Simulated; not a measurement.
Consider the ligand exchange at the Si–C bond: `CC([SiH3])[SiH2]F` + `OC(O)=S` → `OC(=S)O[SiH3]` + `CC[SiH2]F`.

Gas-phase electronic energies from the program, PBE0-D4/def2-TZVP geometries. CBS: MP2 limit from def2 TZ/QZ plus the TZ coupled-cluster correction, frozen cores. This one scheme is used for every species. DFT in def2-TZVPP. B3LYP here is the variant with VWN-RPA as its local correlation; programs differ in this. Each species was taken in one conformer, which may not be the lowest.

```json
{"level": "PBE-D4", "ΔE (kcal/mol)": "-20.2"}
{"level": "B3LYP-D4", "ΔE (kcal/mol)": "-23.3"}
{"level": "B2PLYP", "ΔE (kcal/mol)": "-24.0"}
{"level": "PBE0", "ΔE (kcal/mol)": "-21.5"}
{"level": "HF/def2-TZVPP", "ΔE (kcal/mol)": "-27.2"}
{"level": "MP2/def2-TZVPP", "ΔE (kcal/mol)": "-23.1"}
{"level": "MP2/def2-QZVPP", "ΔE (kcal/mol)": "-23.2"}
{"level": "SCS-MP2/def2-QZVPP", "ΔE (kcal/mol)": "-24.1"}
```

Problem. What does CCSD(T)/CBS give? (Estimate.)

Solution. The program gave: -22.9 kcal/mol. The listed levels differ from it by 2.7, -0.4, -1.1, 1.4, -4.3, -0.2, -0.3, -1.2 kcal/mol.

Largest T1 diagnostic among the species: 0.016.

From PBE to PBE0 (25 % exact exchange), in def2-TZVPP and without D4, ΔE moves by −0.8 kcal/mol. The D4 term adds +0.8 kcal/mol with B3LYP and +0.5 kcal/mol with PBE0; it sums over pairs of atoms, weighted by their polarisabilities, and B3LYP, whose exchange is more repulsive, gets the larger term. In def2-TZVPP, CCSD(T) changes the Hartree–Fock value by +4.4 kcal/mol (the triples alone add +0.5 kcal/mol) and MP2 changes it by +4.1 kcal/mol.

CCSD(T)/CBS has its own doubt, a few kJ/mol and more with outer-core shells, so smaller differences from it don't rank the levels.

Wall times of runs on species here (6 to 14 atoms): PBE-D4/def2-TZVPP single point (4 runs), 1.1 to 3.8 s each on 2 to 4 threads; B3LYP-D4/def2-TZVPP single point (4 runs), 1.5 to 8 s each on 2 to 4 threads; CCSD(T)/def2-QZVPP single point, 43 s on one NVIDIA H100 GPU, with 2 threads; PBE0-D4/def2-TZVP vibrational analysis (2 runs), 34 s to 1.7 min each on 2 threads, plus one NVIDIA H100 GPU for one of the runs. They ran on various AMD EPYC, Arm Neoverse and Intel Xeon processors. The hosts and some GPUs were shared, and the program was a development build.
